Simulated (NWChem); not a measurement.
System: CH$_{4}$AlF$_{3}$O; SMILES of its parts CO.[F][Al]([F])[F]

```xyz
10

Al    -0.0618     0.6083     0.0163
F      1.4735     1.1622    -0.3252
F     -0.8414     1.2722     1.3175
F     -1.0139     0.1412    -1.2663
C     -0.0167    -2.3361    -0.0544
O      0.5689    -1.1540     0.5641
H      0.1596    -2.3276    -1.1313
H     -1.0851    -2.2786     0.1433
H      0.4108    -3.2223     0.4176
H      1.5340    -1.1328     0.4316
```
Atoms are numbered in this order, from 1.

All runs: NWChem. Pople sets run with spherical d functions. Coordinates come from a B3LYP/6-31G* (spherical d) optimisation. Vzz is the largest principal value of the second derivative of the potential at the nucleus (NWChem prints the opposite sign); η is the asymmetry. Non-relativistic.

For level PBE0/cc-pVTZ:

| Quantity | Result |
|---|---|
| Vzz Al1 (a.u.) | 0.622 |
| Vzz O6 (a.u.) | -1.709 |

What are these values for level PBE0/6-31G*?


| Quantity | Result |
|---|---|
| Vzz Al1 (a.u.) | 0.534 |
| Vzz O6 (a.u.) | -1.659 |
